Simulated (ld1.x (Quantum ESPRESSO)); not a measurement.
How hard is this Pu (Z = 94) RRKJ potential?

- Element: plutonium (Pu)
- Generator: ld1.x (Quantum ESPRESSO) 7.5
- Type: norm-conserving RRKJ (Kleinman–Bylander form)
- Functional: PBE
- Relativity: scalar-relativistic
- Frozen core: [Xe] 4f14 5d10
- Valence charge: 16
- Reference configuration: 5f5 6s2 6p6 6d1 7s2 7p0
- Partial waves: 6s (bound): rc 2.15 bohr; 6d (bound): rc 2.90 bohr; 5f (bound): rc 1.30 bohr; 6p (bound): rc 2.50 bohr
- Local potential: the p channel
- Core correction: none

Occupied shells without a wave of their own: 7s. They enter only through the test configuration that unscreens the potential.

The pseudo-atom Hamiltonian at the reference potential is diagonalised in spherical Bessel functions j_l(qr) that vanish at 20 bohr, with q² up to the cutoff. All-electron valence levels (Ry): 6s -3.8223, 7s -0.3216, 6d -0.1607, 5f -0.3787, 6p -1.8143, 7p -0.0828.

How do the lowest levels (Ry) of each channel move with the cutoff, and are there ghosts?

| cutoff (Ry) | s #1 | s #2 | s #3 | d #1 | f #1 | f #2 | p #1 | p #2 | p #3 | Σ f·Δε (mRy) |
| --- | --- | --- | --- | --- | --- | --- | --- | --- | --- | --- |
| 8 | -3.6097 | -0.4224 | -0.0184 | -0.1528 | 0.0949 | 0.2035 | -1.7951 | -0.0825 | 0.0495 | 2906.4 |
| 12 | -3.7089 | -0.4284 | -0.0202 | -0.1581 | 0.0948 | 0.2031 | -1.8045 | -0.0857 | 0.0483 | 2634.5 |
| 18 | -3.8054 | -0.4296 | -0.0203 | -0.1582 | 0.0948 | 0.2028 | -1.8101 | -0.0858 | 0.0483 | 2405.2 |
| 25 | -3.8195 | -0.4306 | -0.0203 | -0.1583 | 0.0948 | 0.2025 | -1.8121 | -0.0861 | 0.0482 | 2362.7 |
| 35 | -3.8201 | -0.4306 | -0.0203 | -0.1583 | 0.0947 | 0.2013 | -1.8122 | -0.0861 | 0.0482 | 2360.1 |
| 50 | -3.8203 | -0.4307 | -0.0204 | -0.1583 | 0.0931 | 0.1498 | -1.8123 | -0.0861 | 0.0482 | 2351.1 |
| 60 | -3.8204 | -0.4307 | -0.0204 | -0.1583 | -0.0788 | 0.0956 | -1.8123 | -0.0861 | 0.0482 | 1491.3 |
| 80 | -3.8204 | -0.4307 | -0.0204 | -0.1583 | -0.3341 | 0.0952 | -1.8123 | -0.0861 | 0.0482 | 214.7 |
| 100 | -3.8204 | -0.4307 | -0.0204 | -0.1583 | -0.3744 | 0.0952 | -1.8123 | -0.0861 | 0.0482 | 13.2 |
| 120 | -3.8204 | -0.4307 | -0.0204 | -0.1583 | -0.3770 | 0.0952 | -1.8123 | -0.0861 | 0.0482 | 0.4 |
| 160 | -3.8204 | -0.4307 | -0.0204 | -0.1583 | -0.3770 | 0.0952 | -1.8123 | -0.0861 | 0.0482 | 0.2 |
| 400 | -3.8204 | -0.4307 | -0.0204 | -0.1583 | -0.3771 | 0.0952 | -1.8123 | -0.0861 | 0.0482 | 0.0 |

Result: no extra level below or beside the all-electron valence levels (s, d, f, p tested); 10 mRy is reached at 110 Ry and 1 mRy at 120 Ry.

The potential misses its own reference levels by up to 1.5 eV, so it is not fit for use. No test is counted, since the test run did not reproduce the reference configuration.

Run time: the calculation behind this needed 17 s on one thread (processor not recorded).
